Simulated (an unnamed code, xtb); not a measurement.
One start relaxed at several levels (xtb for GFN2-xTB, else the unnamed code in def2-SVP; the unnamed code runs restricted): Si8, start arrangement: linear chain.

```xyz
8

Si    -2.3713    -5.0265    -5.2908
Si    -1.6938    -3.5904    -3.7791
Si    -1.0163    -2.1542    -2.2675
Si    -0.3388    -0.7181    -0.7558
Si     0.3388     0.7181     0.7558
Si     1.0163     2.1542     2.2675
Si     1.6938     3.5904     3.7791
Si     2.3713     5.0265     5.2908
```
Charge 0, spin multiplicity 1.

The start has about D∞h symmetry, which a relaxation tends to keep; saddle points are then followed down their imaginary modes, and whether a run stops on one can hang on numerical noise. Bonds are judged by distance (1.2 times the sum of covalent radii, 1.32 for bridging hydrogen, 1.5 where pieces are held stiffly; atoms across a flat four-ring of two O, N, S or halogen bridges, and doubly bridged s-block atoms, are not joined).

| level | first stationary point | lowering from it (kcal/mol) | final structure | point group | Si–Si bonds (Å) | lowest mode (cm⁻¹) | rough cost (core-s, shared machine) |
|---|---|---|---|---|---|---|---|
| GFN2-xTB | very flat minimum (lowest mode 9i cm⁻¹) | 0.0 | network as at the start; a linear chain Si–Si–Si–Si–Si–Si–Si–Si | D∞h | 2.160 to 2.243 | 9i | - |
| PBE | saddle of order 5 or more (235i, 230i, 209i, 178i, 43i, 32i cm⁻¹; values under 40i may be noise) | 152.6 | three-dimensional, 11 bonds (2 Si with 2 neighbours, 6 Si with 3 neighbours) | C2h | 2.287 to 2.492 | 24 | 900 |
| B3LYP (VWN5) | saddle of order 5 or more (227i, 211i, 174i, 89i, 73i, 30i, 14i cm⁻¹; values under 40i may be noise) | 151.8 | three-dimensional, 11 bonds (2 Si with 2 neighbours, 6 Si with 3 neighbours) | C2h | 2.295 to 2.495 | 26 | 1000 |

The multiplicity was held at 1; other spin states were not compared, and one may lie lower.
GFN2-xTB: Another start of this set ends 8.98 kcal/mol lower at this level ([Si]1#[Si][Si]#[Si][Si]#[Si][Si]#[Si]1; C2h).
PBE: Another start of this set ends 40.1 kcal/mol lower at this level (three-dimensional, 16 bonds (2 Si with 3 neighbours, 4 Si with 4 neighbours, 2 Si with 5 neighbours); C2).
B3LYP (VWN5): Another start of this set ends 21.0 kcal/mol lower at this level (three-dimensional, 16 bonds (2 Si with 3 neighbours, 4 Si with 4 neighbours, 2 Si with 5 neighbours); C2).
B3LYP (VWN5): At the first point: This linear structure has bending modes that are not degenerate, as happens for one component of a Π or Δ state; one real determinant describes such a state only in part, and the triplet of the same configuration is expected lower.
